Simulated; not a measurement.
Zr, configuration [Ar] 3d10 4s2 4p5.75 4d2 5s2 5d0.25 (fractional occupations, a model configuration). Calculated with a radial shooting solver on a logarithmic mesh with Libxc functionals: Dirac Kohn-Sham, PBE, spin-unpolarised, spherical densities, point nucleus; open shells are shared between the two j in proportion to 2j + 1.

Unscreened Slater integrals over Kohn-Sham orbitals (hartree). Large and small components are both included.

| integral | value |
|---|---|
| F0(5d5/2,5d5/2) | 0.042651 |
| F2(5d5/2,5d5/2) | 0.023636 |
| F4(5d5/2,5d5/2) | 0.015852 |
| F0(5d5/2,5d3/2) | 0.042678 |
| F2(5d5/2,5d3/2) | 0.023633 |
| G2(5d5/2,5d3/2) | 0.023633 |
| G4(5d5/2,5d3/2) | 0.015846 |
| F0(5d5/2,4d5/2) | 0.054299 |
| F2(5d5/2,4d5/2) | 0.0018783 |
| F4(5d5/2,4d5/2) | 0.00042210 |
| G0(5d5/2,4d5/2) | 0.00031709 |
| G2(5d5/2,4d5/2) | 0.00031744 |
| G4(5d5/2,4d5/2) | 0.00023378 |
| F0(5d5/2,4d3/2) | 0.054304 |
| F2(5d5/2,4d3/2) | 0.0018475 |
| G2(5d5/2,4d3/2) | 0.00031697 |
| G4(5d5/2,4d3/2) | 0.00023297 |
| F0(5d3/2,5d3/2) | 0.042706 |
| F2(5d3/2,5d3/2) | 0.023630 |
| F0(5d3/2,4d5/2) | 0.054424 |
| F2(5d3/2,4d5/2) | 0.0018947 |
| G2(5d3/2,4d5/2) | 0.00031503 |
| G4(5d3/2,4d5/2) | 0.00023266 |
| F0(5d3/2,4d3/2) | 0.054428 |
| F2(5d3/2,4d3/2) | 0.0018635 |
| G0(5d3/2,4d3/2) | 0.00031346 |
| G2(5d3/2,4d3/2) | 0.00031442 |
| F0(4d5/2,4d5/2) | 0.41947 |
| F2(4d5/2,4d5/2) | 0.20311 |
| F4(4d5/2,4d5/2) | 0.13010 |
| F0(4d5/2,4d3/2) | 0.42171 |
| F2(4d5/2,4d3/2) | 0.20426 |
| G2(4d5/2,4d3/2) | 0.20422 |
| G4(4d5/2,4d3/2) | 0.13084 |
| F0(4d3/2,4d3/2) | 0.42397 |
| F2(4d3/2,4d3/2) | 0.20546 |

Timing: the calculation behind this needed 0.4 s of wall time on one thread of Arm Neoverse V2. The host was shared, so the time is rough.
